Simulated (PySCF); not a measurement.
Electron correlation in V- (vanadium, charge -1)

[Ar] 3d4 4s2, high-spin 5D determinant. Computed with PySCF 2.14 in def2-QZVPPD (11s6p5d3f2g, 93 functions), with the non-relativistic Hamiltonian (point nucleus). Frozen: [Ar]; 6 electrons correlated.

```csv
level,correlation energy (mhartree)
CCSD,-106.82
(T),-6.77
CCSD(T),-113.59
```

Diagnostics: T1 = 0.062, D1 = 0.1876, largest double amplitude 0.094.

T1 exceeds 0.03, a sign that the reference determinant is poor.

Cost of the coupled-cluster step: roughly 21 core-seconds, for 6 correlated electrons.
